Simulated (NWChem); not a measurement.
|  | SMILES | formula | geometry optimised at |
|---|---|---|---|
| A | [SiH3][GaH][SiH3] | GaSi2H7 | PBE0/def2-SVP |
| B | [SiH3]B[SiH3] | BSi2H7 | PBE0/def2-SVP |
| C | [SiH3]N[SiH3] | Si2NH7 | PBE0/def2-SVP |
| D | [SiH3][BiH][SiH3] | Si2BiH7 | PBE0/def2-SVP |

### Question
Rank by static isotropic polarisability, lowest first, as NWChem gives it at PBE/def2-SVPD; def2 core potentials past Kr.

### Answer
C (66.7 bohr³), B (81.4 bohr³), A (103.3 bohr³), D (120.2 bohr³)
